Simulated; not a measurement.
Two members of one family (Series GeH2X2), computed with an electronic-structure code in the gas phase. The two geometries come from different levels. Binding counts from free atoms in the multiplicity of their measured ground term, without zero-point energy. The structures are stationary points that may keep the symmetry of their start.

First: Ge(CN)2H2 (singlet, charge 0, r2SCAN-D4/def2-SVP geometry).

```xyz
7

Ge   -0.408    0.222    0.398
C     1.291    0.982   -0.050
N     2.314    1.478   -0.301
C    -0.576   -1.375   -0.645
N    -0.705   -2.350   -1.267
H    -1.506    1.195   -0.009
H    -0.409   -0.151    1.875
```

```
                level  HOMO (eV)  LUMO (eV)  gap (eV)  binding per atom (eV)
LDA (SPW92)/def2-TZVP      -9.01      -2.55      6.46                   5.05
      PBE-D4/def2-SVP      -8.64      -2.11      6.53                   4.54
 r2SCAN0-D4/def2-TZVP     -10.36      -1.25      9.11                   4.15
   BHLYP-D4/def2-TZVP     -11.34      -0.30     11.04                   4.09
    ωB97X-V/def2-TZVP     -12.57       0.89     13.46                   4.36
```

Second: Ge(SH)2H2 (singlet, charge 0, PBE-D4/def2-TZVP geometry).

```csv
atom,x (Å),y (Å),z (Å)
Ge1,-0.620,-0.037,0.201
S2,1.143,-0.087,1.580
H3,1.617,1.109,1.158
S4,-0.014,0.155,-1.946
H5,0.745,-0.966,-1.922
H6,-1.517,1.195,0.451
H7,-1.353,-1.370,0.478
```

**Question.** Estimate how these quantities change from the first to the second (second minus first).

**Answer.** 
```json
{"level": "LDA (SPW92)/def2-TZVP", "Δ HOMO (eV)": "2.77", "Δ LUMO (eV)": "0.76", "Δ gap (eV)": "-2.01", "Δ binding per atom (eV)": "-1.82"}
{"level": "PBE-D4/def2-SVP", "Δ HOMO (eV)": "2.68", "Δ LUMO (eV)": "0.96", "Δ gap (eV)": "-1.72", "Δ binding per atom (eV)": "-1.72"}
{"level": "r2SCAN0-D4/def2-TZVP", "Δ HOMO (eV)": "2.82", "Δ LUMO (eV)": "0.73", "Δ gap (eV)": "-2.10", "Δ binding per atom (eV)": "-1.35"}
{"level": "BHLYP-D4/def2-TZVP", "Δ HOMO (eV)": "2.93", "Δ LUMO (eV)": "0.61", "Δ gap (eV)": "-2.31", "Δ binding per atom (eV)": "-1.34"}
{"level": "ωB97X-V/def2-TZVP", "Δ HOMO (eV)": "2.89", "Δ LUMO (eV)": "0.57", "Δ gap (eV)": "-2.32", "Δ binding per atom (eV)": "-1.50"}
```

Cost: 14 timed runs behind this (inputs of 7 atoms) took 0.95 to 21 s of wall time each (median 5.3 s), on 2 to 4 threads of Arm Neoverse V2 or Intel Xeon at 2.5 GHz. Of these: PBE-D4/def2-SVP single point (2 runs), 0.95 to 2.8 s each on 2 to 4 threads; BHLYP-D4/def2-TZVP single point (2 runs), 2.9 to 7 s each on 2 to 4 threads; r2SCAN0-D4/def2-TZVP single point (2 runs), 4.5 to 8.6 s each on 2 to 4 threads; wB97X-V/def2-TZVP single point (2 runs), 7 to 11 s each on 2 to 4 threads; r2SCAN-D4/def2-SVP relaxation, 11 s on 2 threads; PBE-D4/def2-TZVP relaxation, 21 s on 4 threads. Each time covers all that its run computed. The hosts were shared, so the times are rough. The program was a development build.
